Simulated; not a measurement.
`CC([SiH3])BF` and `CC([SiH3])BCl` differ in one element.

PBE0-D4/def2-TZVP geometries, multiplicity 1. Each molecule was computed in one conformer, which needn't be the lowest.

| property | `CC([SiH3])BF` |
| --- | --- |
| HOMO–LUMO gap (PBE/def2-TZVPP) / eV | 5.30 |
| size of the dipole moment (PBE/def2-TZVPP) / D | 1.41 |
| LUMO energy (PBE0/def2-TZVPP) / eV | -0.79 |
| HOMO–LUMO gap (PBE0/def2-TZVPP) / eV | 7.61 |
| HOMO energy (PBE/def2-TZVPP) / eV | -7.05 |
| LUMO energy (B3LYP/def2-TZVPP) / eV | -1.02 |

Question: What does the change do to each property? (An estimate is asked.)

Answer: Computed: 
| property | `CC([SiH3])BCl` | shift |
| --- | --- | --- |
| HOMO–LUMO gap (PBE/def2-TZVPP) / eV | 4.61 | -0.69 |
| size of the dipole moment (PBE/def2-TZVPP) / D | 1.50 | 0.09 |
| LUMO energy (PBE0/def2-TZVPP) / eV | -1.35 | -0.56 |
| HOMO–LUMO gap (PBE0/def2-TZVPP) / eV | 6.85 | -0.76 |
| HOMO energy (PBE/def2-TZVPP) / eV | -6.89 | 0.16 |
| LUMO energy (B3LYP/def2-TZVPP) / eV | -1.53 | -0.51 |

With PBE0 the HOMO rises by 0.20 eV and the LUMO falls by 0.56 eV, so the gap narrows by about 0.76 eV. PBE moves the HOMO by 0.16 eV and ωB97M-V by 0.21 eV. Dipoles are sizes alone; their direction can turn.

B3LYP here is the variant with VWN-RPA as its local correlation; programs differ in this.

Positive LUMOs are unbound, so they and the gaps depend on the basis.

Wall times of runs on species here (13 atoms): PBE0-D4/def2-TZVPP single point (2 runs), 3.2 to 5.5 s each; B97M-V/def2-TZVPP single point, 6 s; wB97M-V/def2-TZVPP single point (2 runs), 8.5 to 15 s each; PBE0-D4/def2-TZVP relaxation (2 runs), 30 to 50 s each; PBE0-D4/def2-TZVP vibrational analysis, 2.5 min. They ran on 4 threads of Intel Xeon 6975P-C or Intel Xeon Platinum 8259CL. The hosts were shared, so the times are rough. The program was a development build.
